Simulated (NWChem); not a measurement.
|  | SMILES | formula | geometry optimised at |
|---|---|---|---|
| A | [Au](<-[OH2])[O]C | CH5AuO2 | PBE0/def2-SVP |
| B | C(=C)/C=C/C#N | C5H5N | B3LYP/6-31G* (spherical d) |
| C | C#CCC(=O)O | C4H4O2 | PBE-D3(BJ)/def2-SVP |
| D | [SiH3][Si][SiH3] | Si3H6, singlet | PBE0/def2-SVP |

### Question
Rank by dipole moment, lowest first, as NWChem gives it at M06/def2-SVP; def2 core potentials past Kr. Flexible species stand in one conformer each, which need not be the lowest.

### Answer
D (0.04 D), C (1.12 D), B (4.63 D), A (6.26 D)
